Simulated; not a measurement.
The input:
Input:
```yaml
crystal:
  periodic: [false, false, false]
  atoms:
    - {symbol: C, position_ang: [0.01269615, 0.41171885, -0.01137087]}
    - {symbol: C, position_ang: [1.19873388, -0.11100266, -0.02785296]}
    - {symbol: F, position_ang: [-1.19104254, -0.12604551, 0.03401395]}
    - {symbol: H, position_ang: [1.37985501, -1.18518672, -0.00369633]}
    - {symbol: H, position_ang: [2.07094770, 0.51529918, -0.06708620]}
basis:
  gaussian:
    orbitals: def2-SV_P_.json
hamiltonian:
  xc: hf
magnetization: {spin_polarized: true, initial_magnetization: 1}
```
The basis file holds def2-SV(P) in the JSON format of the Basis Set Exchange.

**Question.** What does this run give for the <S^2>, number of basis functions, total energy?

**Answer.** 
```
Item                             Result
-------------------------  ------------
<S^2>                             0.920
number of basis functions            46
total energy               -176.0932 Eh
```
